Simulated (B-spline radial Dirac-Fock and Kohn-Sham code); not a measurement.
# Magnetic form factor of the 4f shell of Es⁴⁵⁺

System: Es⁴⁵⁺, configuration [Kr] 4d10 4f8.

Input of the calculation (task.json; shells as n, l, electrons):

```json
{"items": [{
  "Z": 99,
  "q": 45,
  "cfg": [[1, 0, 2], [2, 0, 2], [2, 1, 6], [3, 0, 2], [3, 1, 6], [3, 2, 10], [4, 0, 2], [4, 1, 6], [4, 2, 10], [4, 3, 8]],
  "A": 252,
  "rrms": 5.8505,
  "do": ["scatter"],
  "s": [0.0, 0.03, 0.04, 0.05, 0.06, 0.07, 0.09, 0.11, 0.14, 0.17, 0.21, 0.26, 0.33, 0.4, 0.5, 0.62, 0.76, 0.94, 1.16, 1.44, 1.77, 2.19, 2.71],
  "pz": [0, 0.1, 0.13, 0.18, 0.24, 0.33, 0.44, 0.6, 0.81, 1.1, 1.5, 2.0, 2.7, 3.6, 4.8, 6.5, 8.8, 12.0, 16.0, 21.0, 29.0],
  "hv_scatter": [2000, 5000, 8047.8, 10000, 17479.3, 50000, 500000, 1000000]
}]}
```

Run with: `python xray_run.py task.json out`

The computed values come from a B-spline atomic structure program: Dirac-Fock orbitals of the configuration average with a finite nucleus. ⟨j_K⟩ is the integral of the 4f radial density with the spherical Bessel function j_K(4πsr), s = sin θ/λ.

Hund's rules give S = 3, L = 3, J = 6 for 4f8, so g = 1.500, and the dipole approximation is F = ⟨j0⟩ + C₂⟨j2⟩ with C₂ = (2 − g)/g = 0.333.

| s (Å⁻¹) | ⟨j0⟩ | ⟨j2⟩ | ⟨j4⟩ | ⟨j6⟩ | F (dipole) |
| --- | --- | --- | --- | --- | --- |
| 0 | 1.0000 | 0.0000 | 0.0000 | 0.0000 | 1.0000 |
| 0.03 | 0.9994 | 0.0002 | 0.0000 | 0.0000 | 0.9995 |
| 0.04 | 0.9989 | 0.0004 | 0.0000 | 0.0000 | 0.9991 |
| 0.05 | 0.9983 | 0.0007 | 0.0000 | 0.0000 | 0.9986 |
| 0.06 | 0.9976 | 0.0010 | 0.0000 | 0.0000 | 0.9979 |
| 0.07 | 0.9968 | 0.0013 | 0.0000 | 0.0000 | 0.9972 |
| 0.09 | 0.9946 | 0.0021 | 0.0000 | 0.0000 | 0.9954 |
| 0.11 | 0.9920 | 0.0032 | 0.0000 | 0.0000 | 0.9931 |
| 0.14 | 0.9871 | 0.0051 | 0.0000 | 0.0000 | 0.9888 |
| 0.17 | 0.9810 | 0.0076 | 0.0000 | 0.0000 | 0.9836 |
| 0.21 | 0.9712 | 0.0115 | 0.0001 | 0.0000 | 0.9750 |
| 0.26 | 0.9562 | 0.0174 | 0.0001 | 0.0000 | 0.9620 |
| 0.33 | 0.9303 | 0.0275 | 0.0003 | 0.0000 | 0.9395 |
| 0.4 | 0.8992 | 0.0394 | 0.0006 | 0.0000 | 0.9124 |
| 0.5 | 0.8469 | 0.0592 | 0.0015 | 0.0000 | 0.8666 |
| 0.62 | 0.7740 | 0.0857 | 0.0034 | 0.0001 | 0.8026 |
| 0.76 | 0.6795 | 0.1183 | 0.0070 | 0.0003 | 0.7189 |
| 0.94 | 0.5513 | 0.1585 | 0.0145 | 0.0008 | 0.6042 |
| 1.16 | 0.3986 | 0.1984 | 0.0281 | 0.0024 | 0.4647 |
| 1.44 | 0.2311 | 0.2269 | 0.0506 | 0.0068 | 0.3067 |

Radial moments of the shell: ⟨r²⟩ = 0.08987, ⟨r⁴⟩ = 0.01292, ⟨r⁶⟩ = 0.002728 in powers of bohr.
